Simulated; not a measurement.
No3+, configuration [Rn] 5f13.

All-electron calculation, Dirac Kohn-Sham, PBE, spin-unpolarised, spherical densities, finite nucleus; open shells fill j = l - 1/2 first; Fermi nuclear charge, rms radius 5.9 fm (estimated from 0.836 A^(1/3) + 0.57 fm). Program: a radial shooting solver on a logarithmic mesh with Libxc functionals.

Energy parts (hartree):
part                       energy
total                 -36757.9846
kinetic                48008.8323
electron-nucleus      -97585.5114
Hartree                13400.9994
exchange-correlation    -582.3050

Orbitals (lengths in bohr, moments of r in powers of bohr; r(max) is where P^2 peaks):
orbital  occ.  eigenvalue (hartree)       <r^4>    r(max)  small-component weight
1s1/2       2             -5493.984   1.109e-07  0.006636                1.63e-01
2s1/2       2             -1069.656  0.00001418   0.04114                3.92e-02
2p1/2       2             -1037.096   7.781e-06   0.02831                3.96e-02
2p3/2       4             -798.7401  0.00001798   0.03864                3.18e-02
3s1/2       2             -279.2944   0.0005041    0.1170                1.37e-02
3p1/2       2             -263.9520   0.0004171    0.1074                1.37e-02
3p3/2       4             -207.5710   0.0007648    0.1276                1.14e-02
3d3/2       4             -183.4607   0.0004708   0.09730                1.13e-02
3d5/2       6             -172.8022   0.0005551    0.1025                1.07e-02
4s1/2       2             -75.95672    0.009740    0.2592                5.16e-03
4p1/2       2             -68.73222    0.009625    0.2540                5.07e-03
4p3/2       4             -53.29121     0.01640    0.2920                4.18e-03
4d3/2       4             -41.91503     0.01622    0.2784                3.96e-03
4d5/2       6             -39.20663     0.01863    0.2888                3.76e-03
4f5/2       6             -24.21628     0.01689    0.2400                3.42e-03
4f7/2       8             -23.45500     0.01803    0.2445                3.34e-03
5s1/2       2             -18.40904      0.1556    0.5250                1.82e-03
5p1/2       2             -15.37755      0.1776    0.5343                1.72e-03
5p3/2       4             -11.31036      0.3075    0.6093                1.37e-03
5d3/2       4              -6.87709      0.4633    0.6420                1.15e-03
5d5/2       6              -6.27908      0.5431    0.6651                1.07e-03
5f5/2       6              -1.38404       2.871    0.7738                6.09e-04
5f7/2       7              -1.29352       3.337    0.7904                5.78e-04
6s1/2       2              -3.43334       3.674     1.095                4.46e-04
6p1/2       2              -2.50897       5.686     1.180                3.63e-04
6p3/2       4              -1.86013       11.69     1.395                2.50e-04

The highest occupied level is 5f7/2 at -35.198 eV. The density falls to 0.001 e/bohr^3 at r = 3.27 bohr. Summed over all electrons, <r^2> = 47.08 bohr^2, which gives a Langevin (diamagnetic) susceptibility term of -37.3 x 10^-6 cm^3/mol. For comparison, the ionisation energy in NIST's Atomic Spectra Database is 41.5 eV (semi-empirical). In exact Kohn-Sham theory the highest level is minus the ionisation energy, but local and semilocal functionals leave it too shallow, through self-interaction and a potential that decays too fast; potentials with the right tail come closer.

Beside tabulated values, note that spin-unpolarised runs miss the spin-polarisation part of the exchange energy of open shells.

The run behind this took 0.26 s of wall time on one thread (processor not recorded).
